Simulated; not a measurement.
Sm I, configuration [Kr] 4d10 4f6.5 5s2 5p5.5 6s2 (fractional occupations, a model configuration). Calculated with a radial shooting solver on a logarithmic mesh with Libxc functionals: Dirac Kohn-Sham, PBE, spin-unpolarised, spherical densities, finite nucleus; open shells fill j = l - 1/2 first; Fermi nuclear charge, rms radius 5.0819 fm.

Spin-orbit splittings of the eigenvalues, e(l+1/2) - e(l-1/2), with zeta = 2 splitting/(2l+1) and mean radii in bohr:

| shell | occ. | splitting (eV) | zeta (eV) | <r> j=l-1/2 | <r> j=l+1/2 |
|---|---|---|---|---|---|
| 2p | 6 | 602.9 | 401.9 | 0.08073 | 0.08735 |
| 3p | 6 | 122.1 | 81.39 | 0.2442 | 0.2569 |
| 3d | 10 | 26.52 | 10.61 | 0.2286 | 0.2326 |
| 4p | 6 | 26.72 | 17.82 | 0.5938 | 0.6229 |
| 4d | 10 | 4.763 | 1.905 | 0.6663 | 0.6767 |
| 4f | 6.5 | 0.5146 | 0.1470 | 1.058 | 1.090 |
| 5p | 5.5 | 3.470 | 2.313 | 1.604 | 1.702 |

Cost: the calculation behind this took 0.28 s of wall time on one thread (processor not recorded).
